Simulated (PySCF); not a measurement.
Polarisability and C₆ of Pu(2+) (plutonium, charge +2)

[Rn] 5f6, high-spin 7F determinant. All numbers are calculated (PySCF 2.14, scalar relativity by spin-free X2C-1e, in ANO-RCC-VTZP (9s8p6d4f2g1h, 120 functions)). Coupled (time-dependent) response in atomic units; α is the mean over directions. The basis has no added diffuse functions, which lowers α and C₆.

| method | mean α (bohr³) | α xx, yy, zz | C₆ (like pair) | S(−4) |
| --- | --- | --- | --- | --- |
| UHF | 15.16 | 14.56, 14.56, 16.35 | 93.61 | 650.2 |

S(−4) is the Cauchy moment in α(ω) = α(0) + S(−4) ω² + …

Spin-orbit coupling is absent.

α(iu) at UHF:

| u (hartree) | α(iu) (bohr³) |
| --- | --- |
| 0 | 15.16 |
| 0.0500 | 13.87 |
| 0.100 | 11.94 |
| 0.200 | 9.832 |
| 0.300 | 8.861 |
| 0.500 | 7.630 |
| 0.750 | 6.376 |
| 1.00 | 5.318 |
| 1.50 | 3.770 |
| 2.00 | 2.777 |
| 3.00 | 1.678 |
| 5.00 | 0.8090 |

A single London oscillator, α(iu) = α/(1 + u²/ω²), gives C₆ = (3/4) ω α². Matching the computed C₆ needs ω = 4 × 93.61 / (3 × 15.16²) = 0.543 hartree.

For an ion, C₆ is the dispersion term alone; charge-induced terms of lower order in 1/R come first.

The components differ because the open shell of this determinant is not spherical; for a pure term their mean is the scalar polarisability.

Spin-orbit coupling, absent here, splits the open shell strongly.
